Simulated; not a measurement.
`C[NH][GeH2][OH]` + `N[CH2][GeH2][OH]` → `[OH][GeH2][CH2][GeH2][OH]` + `CNN`  (formal exchange of groups at a Ge–N bond)

Program: an electronic-structure code. Geometries: PBE0-D4/def2-TZVP. ΔE: electronic, gas phase. CBS: MP2 limit from def2 TZ/QZ plus the TZ coupled-cluster correction, frozen cores. DFT in def2-TZVPP. For Ge outer-core shells are correlated without core-valence functions, which leaves a few kJ/mol of doubt a bond. Scalar relativity is left out up to krypton. Each species was taken in one conformer, which may not be the lowest.

(1) Is it downhill or uphill in electronic energy at CCSD(T)/CBS, and by how much? (Estimate.)

(2) What do these levels give: PBE-D4, ωB97M-V, B2PLYP, MP2/def2-TZVPP, CCSD(T)/def2-TZVPP, HF/def2-QZVPP? (Estimate.)

Largest T1 diagnostic among the species: 0.011.

## Answers

(1) The calculation gave: Uphill: ΔE = +72.2 kJ/mol.

(2) Computed: PBE-D4 63.6, ωB97M-V 68.0, B2PLYP 74.7, MP2/def2-TZVPP 74.3, CCSD(T)/def2-TZVPP 70.0, HF/def2-QZVPP 85.5 kJ/mol.

The D4 term adds −4.7 kJ/mol with B3LYP and −2.6 kJ/mol with PBE0; it sums over pairs of atoms, weighted by their polarisabilities, and B3LYP, whose exchange is more repulsive, gets the larger term. In def2-TZVPP, CCSD(T) changes the Hartree–Fock value by −13.8 kJ/mol (the triples alone add −2.2 kJ/mol) and MP2 changes it by −9.6 kJ/mol.

B3LYP here is the variant with VWN-RPA as its local correlation; programs differ in this.

Wall-clock times of runs on species here (9 to 13 atoms): PBE-D4/def2-TZVPP single point (4 runs), 1.8 to 11 s each on 2 to 4 threads, plus one NVIDIA H100 GPU for one of the runs; PBE0-D4/def2-TZVP vibrational analysis (2 runs), 61 s to 2.6 min each on 2 to 4 threads. They ran on various AMD EPYC and Arm Neoverse processors (where recorded). Some hosts and some GPUs were shared, and the program was a development build.
